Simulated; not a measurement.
Input:

```yaml
crystal:
  periodic: [false, false, false]
  atoms:
    - { symbol: Ga, position_ang: [0.0, 0.0, 0.0] }
    - { symbol: "N", position_ang: [0.0, 0.0, 2.28] }
    - { symbol: H, position_ang: [-0.877, -0.2713, 2.81] }
    - { symbol: H, position_ang: [0.877, 0.2713, 2.81] }
    - { symbol: H, position_ang: [1.3596, 0.0, -0.785] }
    - { symbol: H, position_ang: [-1.3596, 0.0, -0.785] }
    - { symbol: Cl, position_ang: [-0.3177, 2.3894, 0.8009] }
    - { symbol: H, position_ang: [-0.1707, 1.2836, 2.0133] }
basis:
  gaussian: { orbitals: def2-SVP }
hamiltonian:
  xc: r2scan
relax:
  f_tol: 0.15
  max_steps: 25
  restrain:
    - { distance: [0, 6], at: 2.24, k: 30.0 }
    - { distance: [7, 1], at: 1.06, k: 30.0 }
    - { distance: [0, 1], at: 3.13, k: 30.0 }
    - { distance: [7, 6], at: 2.57, k: 30.0 }
```

Run as:

```bash
$ dft run input.yaml --threads 2 --pin off --max-ram 3072MiB --backend cpu --events-out ev --progress --plain --runs-dir out
```

Hardware: 2 threads of Arm Neoverse V1 (shared host).

Roughly how long does this run take, and how much memory?

34 s, with a peak of 0.15 GiB, for 10 ionic steps.
